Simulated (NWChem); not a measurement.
Molecule: C₄H₆O; SMILES CC1=CCO1

```xyz
11

C      0.0298     1.8815     0.0000
C     -0.1119     0.4127     0.0000
C     -1.0618    -0.5407     0.0000
C      0.0694    -1.5287     0.0000
O      0.9939    -0.4086     0.0000
H      0.5909     2.2147     0.8876
H      0.5909     2.2147    -0.8876
H     -0.9565     2.3632     0.0000
H     -2.1469    -0.5836     0.0000
H      0.2086    -2.1448     0.9033
H      0.2086    -2.1448    -0.9033
```
Atoms are numbered in this order, from 1.

All runs: NWChem. The geometry was optimised at PBE0/def2-SVP.

**Question.** Taking PBE0/pcseg-2 as the yardstick, which of these has the fewest basis functions while keeping “highest occupied level (eV)” within 0.1 eV of it: PBE0/aug-pcseg-1; PBE0/pcseg-1; PBE0/def2-SVP; PBE0/STO-3G?

**Answer.** PBE0/pcseg-1.
```tsv
level	basis functions	highest occupied level (eV)	relative time (rough)
PBE0/STO-3G	31	-3.66	1
PBE0/pcseg-1	100	-6.37	3
PBE0/def2-SVP	100	-6.25	3
PBE0/aug-pcseg-1	169	-6.37	10
PBE0/pcseg-2	234	-6.37	20
```

The yardstick is one finite set, not the basis-set limit.
